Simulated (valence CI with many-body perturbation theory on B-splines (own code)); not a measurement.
**Hyperfine factors and g values of Pa XLII**

Calculated by relativistic CI+MBPT: four valence electrons over a frozen Dirac-Fock core [Kr] 4d10, a basis of 7 s, 7 p, 7 d, 7 f, 4 g, 2 h functions for each j, with the one-electron correlation potential Σ1, the two-electron term Σ2, the three-electron term Σ3, Breit, model QED; selected CI, second order for the rest, scaled by the run's own slope (own B-spline code, finite nucleus).

The last digits are not significant, and no measured levels were compared; by estimate large intervals hold to a few tenths of a per cent, small ones and those within an open d or f shell to about a per cent. Excitations out of the core, of the other parity, are not computed and may begin above about 241 eV (a cautious bound); beyond it only levels of the ground parity were kept, without lifetimes.

A/g_I is the dipole constant over the nuclear g factor μ/I (μ in nuclear magnetons, uniformly magnetised nucleus), B/Q the quadrupole constant per barn. Both hold the static response of the core; the bare values leave it out. Large factors of s and p1/2 electrons are usually good to 5 to 10 %; those of open d and f shells near neutrality can be off by tens of per cent, and small factors of p3/2, d and f electrons come from cancelling terms and can be off by a factor of two or in sign, in half-filled shells by more. B is blank for J = 1/2, where it vanishes, and for nearly pure S terms. Energies count from the lowest level. Levels with J = 0 are left out.

Levels are named by their leading jj configuration (3d3/2^4 stands for four electrons in 3d with j = 3/2), which in mixed levels can hold well under half, so a name can repeat and another be missing. Letters in brackets count levels of one name in rising energy.

```csv
Level,E (cm⁻¹),g,A/g_I (MHz),A/g_I bare,B/Q (MHz/b),B/Q bare
(4f5/2^4) J=4,0.0,0.736,12200,11700,-8000,-7330
(4f5/2^4) J=2,45152,0.866,11400,11300,7750,7120
(4f5/2^3 4f7/2) J=5 [a],79585,0.931,9210,9190,-5840,-5380
(4f5/2^3 4f7/2) J=4 [a],108730,0.967,9460,9630,-8690,-7910
(4f5/2^3 4f7/2) J=6 [a],114110,0.985,8730,8900,-1320,-1270
(4f5/2^3 4f7/2) J=1 [a],115860,0.223,22500,20900,1810,1640
(4f5/2^3 4f7/2) J=7,124940,1.002,8660,8900,4820,4290
(4f5/2^3 4f7/2) J=3 [a],128100,0.989,9030,9250,-6580,-6000
(4f5/2^3 4f7/2) J=2 [a],131000,0.748,12700,12200,-4260,-3840
(4f5/2^3 4f7/2) J=8,131770,1.015,8540,8820,11200,10000
(4f5/2^3 4f7/2) J=3 [b],136040,1.038,7550,7820,8370,7650
(4f5/2^3 4f7/2) J=2 [b],143250,1.379,2700,3920,-2890,-2760
(4f5/2^3 4f7/2) J=5 [b],159940,1.081,7270,7690,260,60.6
(4f5/2^3 4f7/2) J=4 [b],182700,1.164,5900,6540,13400,12200
(4f5/2^2 4f7/2^2) J=6 [a],187510,0.978,8150,8230,-1750,-1600
(4f5/2^3 4f7/2) J=1 [b],203990,1.492,-1600,-363,3590,3240
(4f5/2^2 4f7/2^2) J=7 [a],204010,1.043,7510,7790,1420,1220
(4f5/2^3 4f7/2) J=4 [c],210710,1.122,6450,6960,-914,-945
(4f5/2^2 4f7/2^2) J=8 [a],214650,1.068,7330,7710,6200,5500
(4f5/2^2 4f7/2^2) J=4 [a],221970,1.000,8660,8890,-8000,-7230
(4f5/2^3 4f7/2) J=6 [b],223240,1.098,7290,7790,9450,8460
(4f5/2^2 4f7/2^2) J=5 [a],224300,1.164,6160,6830,10700,9660
(4f5/2^2 4f7/2^2) J=2 [a],224900,1.218,4410,5110,5910,5410
(4f5/2^2 4f7/2^2) J=3 [a],228670,0.994,8010,8130,-4160,-3830
(4f5/2^2 4f7/2^2) J=5 [b],229850,1.081,6600,6950,3380,3000
(4f5/2^2 4f7/2^2) J=2 [b],230550,1.098,5810,6150,1250,1050
(4f5/2^2 4f7/2^2) J=3 [b],233720,1.167,5730,6370,-1670,-1540
(4f5/2^2 4f7/2^2) J=1 [a],238130,1.019,8550,8840,-1030,-967
(4f5/2^2 4f7/2^2) J=9,245270,1.035,7770,8050,18600,16800
(4f5/2^2 4f7/2^2) J=8 [b],246930,1.009,8150,8360,9720,8890
(4f5/2^2 4f7/2^2) J=2 [c],248950,1.240,4310,5110,1400,1280
(4f5/2^2 4f7/2^2) J=4 [b],250820,1.184,4650,5240,1420,1170
(4f5/2^2 4f7/2^2) J=5 [c],254080,1.056,7920,8310,-3100,-2820
(4f5/2^2 4f7/2^2) J=2 [d],258230,0.780,12900,12600,1120,1100
(4f5/2^2 4f7/2^2) J=6 [b],258620,1.042,7640,7940,438,363
(4f5/2^2 4f7/2^2) J=7 [b],268250,1.052,7790,8150,5260,4770
(4f5/2^2 4f7/2^2) J=3 [c],272570,1.115,6110,6560,6390,5810
(4f5/2^2 4f7/2^2) J=6 [c],275200,1.057,7540,7890,-1810,-1700
```

Q: Take the isotope of mass number 231, with I = 3/2, μ = 1.99 μN and Q = -1.72 b. What is the hyperfine structure of (4f5/2^3 4f7/2) J=4 [a]?

A: From the table A = 12600 MHz, B = 15000 MHz. Shifts from the centre of gravity in MHz: F = 5/2: -87100, F = 7/2: -53300, F = 9/2: -262, F = 11/2: 79400.

The calculation behind this took 3.8 min of wall time on one thread of Intel Xeon at 2.3 GHz. The host was shared with other jobs.
